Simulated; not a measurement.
Results of a calculation; reference values are marked as such.
Bh12+, 95 electrons, occupied as [Rn] 5f9. Code: a radial shooting solver on a logarithmic mesh with Libxc functionals. Model: scalar-relativistic Kohn-Sham, BLYP, spin-polarised, spherical densities, finite nucleus; open shells are filled with parallel spins first (spin-orbit coupling, left out, can overturn this in heavy ions); Fermi nuclear charge, rms radius 5.97 fm (estimated from 0.836 A^(1/3) + 0.57 fm).

Normalised radial functions P(r) = r R(r), r in bohr:

```
   r/bohr * 6s up, o 6s down (the largest magnitude, 1.24, reaches the edge; | marks zero, & curves that meet)
 0.001298                             |  &
 0.001731                             |   &
 0.002309                             |   &
 0.003079                             |   &
 0.004107                             |   &
 0.005521                             |   &
 0.007364                             |  &
 0.009822                             |&
   0.0131                            &|
  0.01747                         &   |
  0.02349                       &     |
  0.03133                       &     |
  0.04179                          &  |
  0.05574                             |  &
  0.07434                             |       &
  0.09995                             |      &
   0.1333                           & |
   0.1778                  &          |
   0.2371                      &      |
   0.3163                             |       &
   0.4218                             |               &
   0.5672                             |&
   0.7564        &                    |
    1.009  &                          |
    1.346             &               |
    1.795                        &    |
    2.413                            &|
    3.218                             &
    4.293                             &
```

6s up: eigenvalue -296.38 eV, 5 radial nodes at r = 0.0113, 0.0488, 0.127, 0.275, 0.573 bohr, <r> = 0.976 bohr, 90 % of the charge inside 1.36 bohr. 6s down: eigenvalue -293.32 eV, 5 radial nodes at r = 0.0113, 0.0488, 0.127, 0.275, 0.572 bohr, <r> = 0.981 bohr, 90 % of the charge inside 1.37 bohr.

The calculation behind this took 0.36 s on one thread (processor not recorded).
